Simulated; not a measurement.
Removal energies from the oganesson ion Og9+, [Rn] 5f14 6d9, by Delta-SCF beside the eigenvalue of the level emptied. Method: scalar-relativistic Kohn-Sham, PBE, spin-polarised, spherical densities, finite nucleus; Fermi nuclear charge, rms radius of each element as measured or else 0.836 A^(1/3) + 0.57 fm; computed with a radial shooting solver on a logarithmic mesh with Libxc functionals. Open shells are filled with parallel spins first.

removed from              final configuration  Delta-SCF (eV)  -eigenvalue (eV)
6d                              [Rn] 5f14 6d8          154.33            145.75
6p                          [Hg] 5f14 6p5 6d9          235.16            225.23
5f                              [Rn] 5f13 6d9          285.18            270.96
6s            [Xe] 4f14 5d10 5f14 6s1 6p6 6d9          348.08            336.69

Cost: 5 timed runs behind this needed 0.47 to 0.61 s of wall time each (median 0.58 s), on one thread (processor not recorded).
